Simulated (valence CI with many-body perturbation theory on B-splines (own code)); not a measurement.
## Ac58+: electric-dipole lines

Method: relativistic CI+MBPT: three valence electrons over a frozen Dirac-Fock core [Ar] 3d10, a basis of 11 s, 11 p, 10 d, 8 f, 5 g, 2 h functions for each j, with the one-electron correlation potential Σ1 (screened to all orders), the two-electron term Σ2, the three-electron term Σ3, Breit, model QED; selected single and double excitations, second order for the rest, scaled by the run's own slope (own B-spline code, finite nucleus).

The last digits are not significant, and no measured levels were compared; by estimate large intervals hold to a few tenths of a per cent, small ones and those within an open d or f shell to about a per cent.

Lines 101 to 150 of 561 in falling wavelength, among levels below 1426.7 eV, chosen from the strongest by gf and those to the six lowest levels. Wavelengths and rates use the calculated energies. Electric multipoles are in the length gauge, E1 and E2 with the static RPA response of the core. Weak lines are less certain than strong ones. Lines between different terms over intervals too small for the method are left out, as are lines whose strength nearly cancels. Where a level lies close to another of its J and parity, the split of strength between their lines is uncertain. The highest levels of a list are the least certain.

Levels are named by their leading jj configuration (3d3/2^4 stands for four electrons in 3d with j = 3/2), which in mixed levels can hold well under half, so a name can repeat and another be missing. Letters in brackets count levels of one name in rising energy.

| λ vac (nm) | Upper | Lower | A (s⁻¹) | S (a.u.) |
| --- | --- | --- | --- | --- |
| 5.069 | (4s 4p1/2 4d5/2) J=5/2 [a] | (4s 4p1/2 4p3/2) J=3/2 [b] | 8.06e+09 | 3.11e-03 |
| 5.057 | (4s 4p3/2 4f7/2) J=3/2 | (4s 4p3/2 4d5/2) J=3/2 [a] | 2.38e+11 | 6.08e-02 |
| 5.039 | (4s 4d3/2 4d5/2) J=7/2 [b] | (4s 4p3/2 4d3/2) J=5/2 [b] | 9.85e+10 | 4.97e-02 |
| 5.024 | (4p1/2 4p3/2 4f7/2) J=11/2 | (4p1/2 4p3/2 4d5/2) J=9/2 | 3.47e+11 | 2.60e-01 |
| 5.016 | (4p1/2 4p3/2 4f7/2) J=9/2 [b] | (4p1/2 4p3/2 4d5/2) J=9/2 | 1.52e+11 | 9.45e-02 |
| 5.004 | (4s 4p3/2 4d5/2) J=3/2 [a] | (4s 4p3/2^2) J=3/2 | 2.16e+11 | 5.35e-02 |
| 4.999 | (4s 4p3/2 4f7/2) J=5/2 [b] | (4s 4p3/2 4d5/2) J=5/2 [a] | 1.36e+11 | 5.02e-02 |
| 4.996 | (4p1/2 4p3/2 4f7/2) J=9/2 [a] | (4p1/2 4p3/2 4d5/2) J=7/2 [a] | 4.45e+11 | 2.74e-01 |
| 4.946 | (4p1/2 4p3/2 4f7/2) J=5/2 [b] | (4p1/2 4p3/2 4d5/2) J=5/2 [a] | 2.57e+11 | 9.21e-02 |
| 4.944 | (4s 4p3/2 4f7/2) J=11/2 | (4s 4p3/2 4d5/2) J=9/2 | 4.47e+11 | 3.20e-01 |
| 4.933 | (4s 4d5/2^2) J=5/2 | (4s 4p3/2 4d5/2) J=3/2 [b] | 4.43e+11 | 1.58e-01 |
| 4.933 | (4p1/2 4p3/2 4f7/2) J=3/2 | (4p1/2 4p3/2 4d5/2) J=3/2 [a] | 2.60e+11 | 6.17e-02 |
| 4.929 | (4s 4d5/2 4f5/2) J=7/2 [b] | (4s 4p3/2 4f7/2) J=5/2 [b] | 1.26e+11 | 5.96e-02 |
| 4.929 | (4p1/2 4d3/2 4d5/2) J=7/2 [a] | (4p1/2 4p3/2 4d3/2) J=7/2 | 1.02e+11 | 4.82e-02 |
| 4.906 | (4s 4p3/2 4f7/2) J=9/2 [b] | (4s 4p3/2 4d5/2) J=7/2 [a] | 3.16e+11 | 1.84e-01 |
| 4.899 | (4p1/2 4p3/2 4f5/2) J=7/2 [b] | (4p1/2 4p3/2 4d5/2) J=7/2 [a] | 9.22e+10 | 4.28e-02 |
| 4.885 | (4s 4d3/2 4d5/2) J=5/2 [c] | (4s 4p3/2 4d3/2) J=5/2 [b] | 1.30e+11 | 4.50e-02 |
| 4.877 | (4s 4d5/2^2) J=3/2 | (4s 4p3/2 4d5/2) J=5/2 [b] | 1.71e+11 | 3.92e-02 |
| 4.870 | (4s 4d5/2 4f5/2) J=5/2 [b] | (4s 4p3/2 4f5/2) J=3/2 [b] | 2.45e+11 | 8.38e-02 |
| 4.870 | (4p1/2 4d3/2 4d5/2) J=9/2 | (4p1/2 4p3/2 4d3/2) J=7/2 | 1.21e+11 | 6.90e-02 |
| 4.864 | (4p1/2 4d5/2^2) J=3/2 | (4p1/2 4p3/2 4d5/2) J=1/2 | 4.96e+11 | 1.13e-01 |
| 4.860 | (4s 4p3/2 4f7/2) J=5/2 [c] | (4s 4p3/2 4d5/2) J=3/2 [a] | 1.19e+11 | 4.05e-02 |
| 4.859 | (4s 4d5/2 4f5/2) J=5/2 [b] | (4s 4p3/2 4f7/2) J=5/2 [b] | 1.41e+11 | 4.79e-02 |
| 4.856 | (4p1/2 4d5/2^2) J=5/2 | (4p1/2 4p3/2 4d5/2) J=3/2 [b] | 4.40e+11 | 1.49e-01 |
| 4.853 | (4s 4d5/2 4f5/2) J=11/2 | (4s 4p3/2 4f5/2) J=9/2 | 4.41e+11 | 2.99e-01 |
| 4.844 | (4s 4d5/2 4f5/2) J=3/2 [b] | (4s 4p3/2 4f5/2) J=3/2 [b] | 2.39e+11 | 5.36e-02 |
| 4.837 | (4p1/2 4d3/2 4d5/2) J=5/2 [b] | (4p1/2 4p3/2 4d3/2) J=5/2 [b] | 1.12e+11 | 3.75e-02 |
| 4.830 | (4s 4d5/2^2) J=7/2 | (4s 4p3/2 4d5/2) J=5/2 [b] | 1.34e+12 | 5.96e-01 |
| 4.830 | (4s 4p3/2 4f5/2) J=9/2 | (4s 4p3/2 4d5/2) J=9/2 | 1.69e+11 | 9.39e-02 |
| 4.816 | (4s 4d5/2^2) J=9/2 | (4s 4p3/2 4d5/2) J=7/2 [b] | 6.45e+11 | 3.55e-01 |
| 4.814 | (4s 4d3/2 4d5/2) J=7/2 [a] | (4s 4p3/2 4d3/2) J=7/2 | 9.37e+10 | 4.13e-02 |
| 4.801 | (4p1/2 4p3/2 4d5/2) J=3/2 [a] | (4p1/2 4p3/2^2) J=3/2 | 3.22e+11 | 7.04e-02 |
| 4.800 | (4p1/2 4p3/2 4d5/2) J=5/2 [a] | (4p1/2 4p3/2^2) J=5/2 | 3.02e+11 | 9.89e-02 |
| 4.799 | (4p1/2 4d3/2 4d5/2) J=5/2 [b] | (4p1/2 4p3/2 4d3/2) J=3/2 [b] | 1.12e+11 | 3.66e-02 |
| 4.797 | (4s 4d5/2^2) J=3/2 | (4s 4p3/2 4d5/2) J=3/2 [b] | 3.43e+11 | 7.47e-02 |
| 4.795 | (4p1/2 4d5/2^2) J=9/2 | (4p1/2 4p3/2 4d5/2) J=7/2 [b] | 1.13e+12 | 6.14e-01 |
| 4.783 | (4p1/2 4d5/2^2) J=7/2 | (4p1/2 4p3/2 4d5/2) J=5/2 [b] | 1.41e+12 | 6.10e-01 |
| 4.781 | (4s 4d5/2 4f5/2) J=7/2 [b] | (4s 4p3/2 4f7/2) J=5/2 [a] | 3.71e+11 | 1.60e-01 |
| 4.778 | (4s 4d5/2 4f7/2) J=9/2 | (4s 4p3/2 4f5/2) J=9/2 | 3.12e+11 | 1.68e-01 |
| 4.777 | (4p1/2 4d5/2^2) J=7/2 | (4p1/2 4p3/2 4d5/2) J=7/2 [b] | 9.64e+10 | 4.15e-02 |
| 4.771 | (4s 4p1/2 4d5/2) J=5/2 [a] | (4s 4p1/2 4p3/2) J=5/2 | 2.33e+10 | 7.51e-03 |
| 4.770 | (4s 4d3/2 4d5/2) J=1/2 | (4s 4p3/2 4d3/2) J=1/2 [b] | 5.01e+11 | 5.37e-02 |
| 4.766 | (4p1/2 4d5/2^2) J=5/2 | (4p1/2 4p3/2 4d5/2) J=7/2 [b] | 1.55e+11 | 4.97e-02 |
| 4.761 | (4s 4p1/2 4d5/2) J=3/2 | (4s 4p1/2 4p3/2) J=1/2 | 4.86e+11 | 1.03e-01 |
| 4.759 | (4p1/2 4d3/2 4d5/2) J=5/2 [a] | (4p1/2 4p3/2 4d3/2) J=3/2 [a] | 1.66e+11 | 5.29e-02 |
| 4.757 | (4s 4p1/2 4d5/2) J=5/2 [b] | (4s 4p1/2 4p3/2) J=3/2 [b] | 4.53e+11 | 1.45e-01 |
| 4.752 | (4p1/2 4d3/2 4d5/2) J=7/2 [a] | (4p1/2 4p3/2 4d3/2) J=5/2 [a] | 2.07e+11 | 8.78e-02 |
| 4.747 | (4s 4d5/2 4f7/2) J=13/2 | (4s 4p3/2 4f7/2) J=11/2 | 6.57e+11 | 4.85e-01 |
| 4.743 | (4s 4d5/2 4f5/2) J=11/2 | (4s 4p3/2 4f7/2) J=11/2 | 5.77e+10 | 3.65e-02 |
| 4.730 | (4s 4d3/2 4d5/2) J=5/2 [c] | (4s 4p3/2 4d3/2) J=3/2 [b] | 1.35e+11 | 4.24e-02 |

A run of the calculation behind this needed 1.7 min of wall time on one thread of Arm Neoverse V1. The host was shared with other jobs.
